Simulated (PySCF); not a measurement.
C₂H₈B₃N₃O₂.
Atom-mapped SMILES: `[CH3:1][C:2](=[O:3])[B:4]1[NH:5][BH:6][N:7]([OH:8])[BH:9][NH:10]1` (hydrogens: H11, H12, H13 on C1; H14 on N5; H15 on B6; H16 on O8; H17 on B9; H18 on N10)

Geometry (PBE0-D3(BJ)/def2-SVP, Å), atoms numbered from 1 in this order:
```xyz
18
C2H8B3N3O2 angstrom
C      3.0577    0.1597    0.6760
C      2.0573    0.2705   -0.4468
O      2.4160    0.5081   -1.5860
B      0.4806    0.0804   -0.1752
N     -0.3816    0.2119   -1.2941
B     -1.7898    0.0698   -1.1920
N     -2.3233   -0.2150    0.0990
O     -3.6912   -0.3703    0.2736
B     -1.5165   -0.3618    1.2665
N     -0.1053   -0.2060    1.0891
H      4.0775    0.3118    0.2981
H      2.9841   -0.8310    1.1553
H      2.8365    0.9083    1.4553
H      0.0708    0.4162   -2.1801
H     -2.5418    0.1806   -2.1348
H     -4.0709   -0.2087   -0.5996
H     -2.0136   -0.6033    2.3352
H      0.4828   -0.3058    1.9065
```

Computed, not measured: PBE0-D3(BJ)/def2-SVP geometry optimisation, gas phase in PySCF 2.14.0.

Masses are those of the commonest isotopes; rigid-rotor values at the optimised geometry. The values belong to one conformer with, in the numbering `[CH3:1][C:2](=[O:3])[B:4]1[NH:5][BH:6][N:7]([OH:8])[BH:9][NH:10]1`, C1–C2–B4–N5 180°, B6–N7–O8–H -2°.

Task: What are A, B and C (GHz)?

Result: Ia = 143.94, Ib = 685.11, Ic = 825.88 u·Å²; 505379 MHz·u·Å²/I gives 3511, 737.7 and 611.9 MHz, that is A = 3.5111, B = 0.7377, C = 0.6119 GHz.

Task: Classify the top.

Result: A near-prolate asymmetric top: κ = (2 × 737.7 − 3511 − 611.9)/(3511 − 611.9) = -0.91.

Task: Is it planar, by Δ = Ic − Ia − Ib?

Result: Not planar: Δ = Ic − Ia − Ib = -3.17 u·Å². For a rigid frame Δ = −2 Σ m c², so Σ m c² = 1.58 u·Å² lies off the ab plane, practically all of it from hydrogen. The atom farthest from that plane is 0.90 Å away.

Task: Give the other two planar moments, Paa and Pbb, and the rms extents of the mass along the axes.

Result: Paa = Σ m a² = (Ib + Ic − Ia)/2 = 683.52 and Pbb = Σ m b² = (Ia + Ic − Ib)/2 = 142.36 u·Å². With the mass M = 139.09 u, the rms extents √(P/M) along a, b and c are 2.22, 1.01, 0.11 Å.

Task: List the rotational levels J(Ka,Kc) to J = 2 (cm⁻¹).

Result: Above 0(0,0):
J = 1: 1(0,1) 0.0450, 1(1,1) 0.1375, 1(1,0) 0.1417
J = 2: 2(0,2) 0.1349, 2(1,2) 0.2234, 2(1,1) 0.2360, 2(2,1) 0.5135, 2(2,0) 0.5136
Those of J = 1 are B + C, A + C and A + B.

Task: Predict some low-J microwave lines.

Result: The dipole components are |μa| = 0.12 D, |μb| = 1.03 D, |μc| = 0.06 D. Intensities carry the squares of the components, which stand as 0.01 : 1.00 : 0.00 (a : b : c). Some lines, for components of 0.1 D or more:

```json
{"type": "a", "branch": "Q", "J(Ka,Kc)": "2(1,1) ← 2(1,2)", "MHz": "377", "lower level (cm⁻¹)": "0.223"}
{"type": "a", "branch": "R", "J(Ka,Kc)": "1(0,1) ← 0(0,0)", "MHz": "1350", "lower level (cm⁻¹)": "0.000"}
{"type": "a", "branch": "R", "J(Ka,Kc)": "2(1,2) ← 1(1,1)", "MHz": "2573", "lower level (cm⁻¹)": "0.138"}
{"type": "a", "branch": "R", "J(Ka,Kc)": "2(0,2) ← 1(0,1)", "MHz": "2695", "lower level (cm⁻¹)": "0.045"}
{"type": "a", "branch": "R", "J(Ka,Kc)": "2(1,1) ← 1(1,0)", "MHz": "2825", "lower level (cm⁻¹)": "0.142"}
{"type": "b", "branch": "Q", "J(Ka,Kc)": "1(1,0) ← 1(0,1)", "MHz": "2899", "lower level (cm⁻¹)": "0.045"}
{"type": "b", "branch": "Q", "J(Ka,Kc)": "2(1,1) ← 2(0,2)", "MHz": "3029", "lower level (cm⁻¹)": "0.135"}
{"type": "b", "branch": "R", "J(Ka,Kc)": "1(1,1) ← 0(0,0)", "MHz": "4123", "lower level (cm⁻¹)": "0.000"}
{"type": "b", "branch": "R", "J(Ka,Kc)": "2(1,2) ← 1(0,1)", "MHz": "5347", "lower level (cm⁻¹)": "0.045"}
{"type": "b", "branch": "Q", "J(Ka,Kc)": "2(2,0) ← 2(1,1)", "MHz": "8324", "lower level (cm⁻¹)": "0.236"}
{"type": "b", "branch": "Q", "J(Ka,Kc)": "2(2,1) ← 2(1,2)", "MHz": "8697", "lower level (cm⁻¹)": "0.223"}
{"type": "b", "branch": "R", "J(Ka,Kc)": "2(2,1) ← 1(1,0)", "MHz": "11145", "lower level (cm⁻¹)": "0.142"}
{"type": "b", "branch": "R", "J(Ka,Kc)": "2(2,0) ← 1(1,1)", "MHz": "11275", "lower level (cm⁻¹)": "0.138"}
```

Stationary, but not proved a minimum. These are rigid-rotor constants of the computed structure; measured ground-state constants (B0) also hold zero-point vibration. A rigid rotor knows nothing of internal rotation, which can split or shift real lines. Quadrupole hyperfine structure (11B, 14N) is left out.

Run time: the PBE0-D3(BJ)/def2-SVP geometry optimisation behind this (18 atoms in its input) took 2.1 min on one thread of Intel Xeon Platinum 8488C, with a peak memory of 0.82 GiB. The host was shared with other jobs.
